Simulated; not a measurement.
Question: All-electron atom: Cf13+ in [Hg] 5f3 6p2. Method: Dirac Kohn-Sham, PBE, spin-unpolarised, spherical densities, point nucleus; open shells are shared between the two j in proportion to 2j + 1; computed with a radial shooting solver on a logarithmic mesh with Libxc functionals.

Spin-orbit splittings of the eigenvalues, e(l+1/2) - e(l-1/2), with zeta = 2 splitting/(2l+1) and mean radii in bohr:

shell  occ.  splitting (eV)  zeta (eV)  <r> j=l-1/2  <r> j=l+1/2
2p        6               ?          ?      0.04099      0.05209
3p        6            1235      823.6       0.1249       0.1448
3d       10           240.5      96.22       0.1244       0.1301
4p        6           332.9      221.9       0.2856       0.3237
4d       10           59.70      23.88       0.3178       0.3288
4f       14           16.41      4.688       0.3123       0.3176
5p        6           87.00      58.00       0.6027       0.6775
5d       10           13.62      5.447       0.7311       0.7539
5f        3           2.654     0.7584       0.8959       0.9079
6p        2           23.80      15.87        1.206        1.332
6d        0           3.699      1.480        1.498        1.533

Estimate the 2p splitting.

Answer: 5273 eV (zeta = 3515 eV).

The calculation behind this took 0.21 s of wall time on one thread (processor not recorded).
